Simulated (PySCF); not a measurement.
**Distorted geometries of Ce(OCH3)3**

Ce(OCH3)3 (singlet in the valence; each metal's 4f electrons, 1 of them, lie in its core potential, out of spins and levels). PySCF 2.14.0, RKS PBE0, Ce lcecp-1-SVP with ECP47, O def2-SVP, C def2-SVP, H def2-SVP; non-relativistic Hamiltonian with scalar-relativistic core potentials where named; density fitting; no spin-orbit coupling. Relaxed geometry:

```xyz
16

Ce    0.0007    0.0000   -0.0011
O     2.1645    0.0046    0.0037
C     3.5436   -0.0008   -0.0006
H     3.9620    0.7094   -0.7424
H     3.9634    0.2895    0.9838
H     3.9602   -0.9998   -0.2419
O    -1.0846    1.8715   -0.0073
C    -1.7708    3.0678   -0.0084
H    -2.3533    3.2129   -0.9407
H    -2.4958    3.1338    0.8280
H    -1.0946    3.9417    0.0844
O    -1.0763   -1.8764    0.0023
C    -1.7727   -3.0667    0.0093
H    -1.6592   -3.6207   -0.9445
H    -1.4260   -3.7487    0.8119
H    -2.8609   -2.9179    0.1634
```

**Question.** Order these distorted geometries by energy above the relaxed one, lowest first.
A.
```xyz
16

Ce   -0.0930    0.1872   -0.0720
O     2.1918    0.1409   -0.0412
C     3.5439   -0.0919    0.0874
H     3.8325    0.8263   -0.7430
H     4.0813    0.2291    1.1627
H     3.9640   -0.9117   -0.3748
O    -1.2200    1.9175    0.0155
C    -1.5617    2.9628    0.0538
H    -2.4755    3.2207   -0.9615
H    -2.4023    2.9469    0.8419
H    -1.1625    3.9748    0.1862
O    -1.0731   -1.8886   -0.0357
C    -1.9558   -3.1889   -0.1720
H    -1.5735   -3.4481   -0.9899
H    -1.3972   -3.8021    0.8411
H    -2.6989   -3.0749    0.2015
```
B.
```xyz
16

Ce   -0.0460   -0.0215   -0.0347
O     2.1952   -0.0039   -0.0111
C     3.5478   -0.1148    0.0878
H     3.9919    0.6015   -0.7974
H     3.9403    0.3261    0.9814
H     4.0015   -0.9118   -0.2320
O    -1.0298    1.9170    0.0051
C    -1.7688    3.0851    0.0431
H    -2.3648    3.1504   -0.9217
H    -2.5242    3.1675    0.8181
H    -1.1434    4.0375    0.0280
O    -1.0806   -1.9021   -0.0080
C    -1.7660   -3.0432   -0.0515
H    -1.6195   -3.6401   -1.0067
H    -1.4571   -3.7609    0.8803
H    -2.8765   -2.8866    0.2193
```
C.
```xyz
16

Ce    0.0066   -0.0205    0.1206
O     2.1662   -0.0296    0.0478
C     3.5350   -0.0492   -0.0682
H     4.0315    0.6974   -0.6430
H     3.9251    0.3203    0.9573
H     4.0062   -1.0110   -0.3108
O    -1.0360    1.8383    0.1106
C    -1.8267    3.1242   -0.0996
H    -2.3943    3.2432   -0.9416
H    -2.5344    3.1778    0.8075
H    -1.1446    3.9577    0.0654
O    -1.0252   -1.8302    0.0272
C    -1.7021   -3.0470    0.0014
H    -1.6800   -3.6243   -1.0852
H    -1.3610   -3.8067    0.8029
H    -2.9660   -2.9405    0.2078
```

**Answer.** B (1.25 eV), C (1.52 eV), A (9.70 eV).

**Question.** Which forces (eV/Å) act in the one that lies 1.52 eV up?

**Answer.** 
```
Ce   0.92  1.21  0.19
O    0.17 -0.15 -1.00
C    0.21  0.43  3.53
H   -0.04  1.11 -1.72
H    0.08 -1.04 -0.85
H   -0.17 -0.38  0.01
O   -2.16  3.14 -1.31
C    2.43 -2.84  5.87
H   -1.43 -0.23 -3.05
H    0.61 -0.02 -1.22
H    0.30  0.33 -0.36
O   -1.51 -2.82 -0.11
C   -2.74 -1.11 -0.91
H    0.22  1.40  2.45
H   -0.19  1.03 -1.03
H    3.31 -0.07 -0.48
```
Forces carry noise of the integration grid, about 0.01 to 0.03 eV/Å.

No frequency check is given that shows the relaxed geometry to be a minimum, and it was reached by following one of several unstable modes of a saddle point. An lcecp potential fixes the number of 4f electrons, so in runs with it no electron can move into or out of that shell.

The PySCF run behind this (16 atoms in its input) took 50 s of wall time on 4 threads of AMD EPYC 7R43 (Zen 3). The host was shared with other jobs.
